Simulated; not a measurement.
Reactions of `C[O][Al]([Cl])[Cl]`.

Program: an electronic-structure code. Geometries: PBE0-D4/def2-TZVP. ΔE: electronic, gas phase. CBS: MP2 limit from def2 TZ/QZ plus the TZ coupled-cluster correction, frozen cores. This one scheme is used for every species. Functionals use def2-TZVPP. def2 core potentials past Kr. For Nb, Sn outer-core shells are correlated without core-valence functions, which leaves a few kJ/mol of doubt a bond. Each species was taken in one conformer, which may not be the lowest.

| reaction | CCSD(T)/CBS(def2) (kcal/mol) |
| --- | --- |
| `C[O][Al]([Cl])[Cl]` + ethylmethylamine → `CC[N](C)[Al]([Cl])[Cl]` + CH₃OH | ? |
| `C[O][Al]([Cl])[Cl]` + `[OH][SnH2][Cl]` → `C[O][Al]([OH])[Cl]` + `[Cl][SnH2][Cl]` | -9.6 |
| `C[O][Al]([Cl])[Cl]` + `C=N[SiH2]N` → `C=N[SiH2]NC` + `[OH][Al]([Cl])[Cl]` | -4.8 |
| `C[O][Al]([Cl])[Cl]` + `BO` → `B[O][Al]([Cl])[Cl]` + CH₃OH | ? |
| `C[O][Al]([Cl])[Cl]` + H₂O → `[OH][Al]([Cl])[Cl]` + CH₃OH | 0.1 |
| `C[O][Al]([Cl])[Cl]` + `[NH]=[Nb]([OH])([OH])[F]` → `C[O][Nb](=[NH])([OH])[F]` + `[OH][Al]([Cl])[Cl]` | -3.6 |

**Question.** Fill in the missing values. (Estimate.)

**Answer.** The calculation gave: `C[O][Al]([Cl])[Cl]` + ethylmethylamine → `CC[N](C)[Al]([Cl])[Cl]` + CH₃OH: +9.3 kcal/mol; `C[O][Al]([Cl])[Cl]` + `BO` → `B[O][Al]([Cl])[Cl]` + CH₃OH: +1.0 kcal/mol.

Largest T1 diagnostic: 0.021, for `[NH]=[Nb]([OH])([OH])[F]`.

Wall-clock times of runs on species here (3 to 15 atoms): PBE0-D4/def2-TZVPP single point (15 runs), 0.2 to 9.5 s each on 2 to 4 threads, plus one NVIDIA H100 GPU for one of the runs; PBE0-D4/def2-TZVP vibrational analysis (12 runs), 0.8 s to 2.4 min each on 2 to 4 threads. They ran on various AMD EPYC, Arm Neoverse and Intel Xeon processors (where recorded). Some hosts and some GPUs were shared with other jobs. The program was a development build.
